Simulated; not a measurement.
Gas-phase electronic energies from the program, PBE0-D4/def2-TZVP geometries. CCSD(T)/CBS adds triple-zeta CCSD(T) − MP2 to the extrapolated MP2 energy (def2 sets, frozen cores). This one scheme is used for every species. For Se outer-core shells are correlated without core-valence functions, which leaves a few kJ/mol of doubt a bond. Scalar relativity is left out up to krypton. Each species was taken in one conformer, which may not be the lowest.

Reaction (formal exchange of groups at a Zn–Se bond): `[OH][Zn][SeH]` + BH₃ → `[BH2][Zn][OH]` + H₂Se

```json
{"species": "`[OH][Zn][SeH]`", "CCSD(T)/CBS(def2) energy (Eh)": "-4255.52022"}
{"species": "BH₃", "CCSD(T)/CBS(def2) energy (Eh)": "-26.55200"}
{"species": "`[BH2][Zn][OH]`", "CCSD(T)/CBS(def2) energy (Eh)": "-1880.12839"}
{"species": "H₂Se", "CCSD(T)/CBS(def2) energy (Eh)": "-2401.89790"}
```

(1) Work out ΔE.

Largest T1 diagnostic among the species: 0.017.

Answers

(1) ΔE = (-1880.12839) + (-2401.89790) − (-4255.52022) − (-26.55200) = 0.04593 Eh = +120.6 kJ/mol.

Leaving LDA and LC-ωPBE aside and taking each functional with its dispersion term where it has one, the values, not all of them listed here, spread over 25.3 kJ/mol, from PBE-D4 to BHLYP-D4. LDA lies −5.9 kJ/mol from PBE without D4. From r2SCAN to r2SCAN0 (25 % exact exchange), in def2-TZVPP and without D4, ΔE moves by +8.8 kJ/mol. In def2-TZVPP, CCSD(T) changes the Hartree–Fock value by −29.1 kJ/mol (the triples alone add −2.3 kJ/mol) and MP2 by −22.5 kJ/mol.

Wall times of runs on species here (3 to 6 atoms): CCSD(T)/def2-TZVPP single point (2 runs), 0.85 to 1.4 s each; BHLYP-D4/def2-TZVPP single point (4 runs), 0.4 to 3.9 s each; LC-wPBE/def2-TZVPP single point (3 runs), 0.72 to 2.8 s each; PBE0-D4/def2-TZVP vibrational analysis (4 runs), 3.5 to 88 s each. They ran on 2 threads of AMD EPYC 7R13 or Arm Neoverse V1 (where recorded). Some hosts were shared, so the times are rough. The program was a development build.
